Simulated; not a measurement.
Candidate structures and what became of them. C2H8F2Si2, drawn as F[SiH2]CC[SiH2]F. Multiplicity 1 throughout.

Atoms are numbered as in this geometry, which each start damages in one way:

```xyz
14

F      2.2986    -0.9311     1.3386
Si     1.6545     0.5356     0.8116
C      0.7223     0.2756    -0.8001
C     -0.3722    -0.7907    -0.6885
Si    -1.8978    -0.1775     0.2230
F     -2.4890     1.2114    -0.5287
H      0.7527     1.0758     1.8387
H      2.7468     1.4936     0.5867
H      1.4633    -0.0532    -1.5589
H      0.2939     1.2423    -1.1401
H     -0.6942    -1.0785    -1.7115
H      0.0181    -1.7013    -0.1863
H     -1.5668     0.1222     1.6232
H     -2.9299    -1.2241     0.1922
```
Charge 0, spin multiplicity 1.

The numbers are results of PBE0/def2-TZVP, restricted, not measurements.

```csv
,start,first stationary point,final structure,point group,ΔE (kcal/mol)
A,bond C4-H12 stretched by 0.5 A,minimum,same bonds,C2,0.0
B,all coordinates scaled by 0.85,minimum,same bonds,C2,0.0
C,positions of Si2 and C4 exchanged,minimum,FCC[SiH2][SiH2]F,C1,47.4
D,all coordinates scaled by 1.20,minimum,same bonds,C2,0.0
E,H8 moved onto C3,minimum of the loosely bound pieces,"complex of C2H7FSi + FHSi (closest contact Si···H 2.4 Å), CC[SiH2]F.F[SiH]",C1,45.6
F,all coordinates scaled by 1.40,minimum,same bonds,C2,0.0
```

ΔE is the electronic energy of the final structure above the lowest one found. Bonds are judged by distance (1.2 times the sum of covalent radii, 1.32 for bridging hydrogen, 1.5 where pieces are held stiffly; atoms across a flat four-ring of two O, N, S or halogen bridges, and doubly bridged s-block atoms, are not joined). An optimiser finds the nearest stationary point, so a lower structure may exist.
E: Distances between the pieces and their soft modes are only loosely converged.
